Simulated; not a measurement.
All-electron atom: Pm III in [Xe] 4f4.5 5f0.5 (fractional occupations, a model configuration). Method: scalar-relativistic Kohn-Sham, BLYP, spin-polarised, spherical densities, finite nucleus; open shells are filled with parallel spins first (spin-orbit coupling, left out, can overturn this in heavy ions); Fermi nuclear charge, rms radius 4.962 fm; computed with a radial shooting solver on a logarithmic mesh with Libxc functionals.

Unscreened Slater integrals over Kohn-Sham orbitals (hartree). They are taken over the spin-up orbitals.

integral,value
"F0(5f,5f)",0.14497
"F2(5f,5f)",0.078755
"F4(5f,5f)",0.052314
"F6(5f,5f)",0.038606
"F0(5f,4f)",0.18852
"F2(5f,4f)",0.015192
"F4(5f,4f)",0.0052858
"F6(5f,4f)",0.0032029
"G0(5f,4f)",0.0058678
"G2(5f,4f)",0.0052160
"G4(5f,4f)",0.0036169
"G6(5f,4f)",0.0026847
"F0(5f,5p)",0.18452
"F2(5f,5p)",0.027116
"G2(5f,5p)",0.0044224
"G4(5f,5p)",0.0032800
"F0(5f,5s)",0.18547
"G3(5f,5s)",0.0018103
"F0(4f,4f)",0.96394
"F2(4f,4f)",0.44798
"F4(4f,4f)",0.27904
"F6(4f,4f)",0.20018
"F0(4f,5p)",0.64752
"F2(4f,5p)",0.23590
"G2(4f,5p)",0.13376
"G4(4f,5p)",0.10140
"F0(4f,5s)",0.72277
"G3(4f,5s)",0.15082
"F0(5p,5p)",0.54872
"F2(5p,5p)",0.29588
"F0(5p,5s)",0.58616
"G1(5p,5s)",0.39228
"F0(5s,5s)",0.63487

Derived for the open shells (J is the average intra-shell exchange parameter used in DFT+U). 4f: F4/F2 = 0.623, F6/F2 = 0.447, J = (286 F2 + 195 F4 + 250 F6)/6435 = 0.03614 hartree. 5f: F4/F2 = 0.664, F6/F2 = 0.490, J = (286 F2 + 195 F4 + 250 F6)/6435 = 0.006585 hartree.

Timing: the run behind this needed 0.29 s (wall time) on one thread (processor not recorded).
